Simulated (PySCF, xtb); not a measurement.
In(F)(OH)2(NH3) (FH₅InNO₂), SMILES N.[OH][In]([OH])[F] (of its parts, which are bonded in the computed structure), neutral, multiplicity 1. The values are those of a single conformer.

Harmonic wavenumbers (cm⁻¹) from GFN2-xTB run with xtb at its own minimum, in rising order: 57, 81, 90, 111, 112, 141, 227, 266, 290, 338, 421, 430, 460, 473, 731, 746, 1145, 1461, 1477, 3383, 3398, 3411, 3650, 3655.

**Question.** What does r2SCAN-D4/def2-SVP in PySCF give at its own minimum? (The exact figures need the calculation; the answer reports its results.)

**Answer.** 34, 68, 101, 118, 148, 161, 166, 227, 345, 549, 559, 574, 592, 608, 788, 813, 1124, 1615, 1630, 3462, 3597, 3616, 3826, 3855. Paired by order, the mean absolute difference is 97 cm⁻¹ and the zero-point energies are 38.0 and 40.9 kcal/mol.
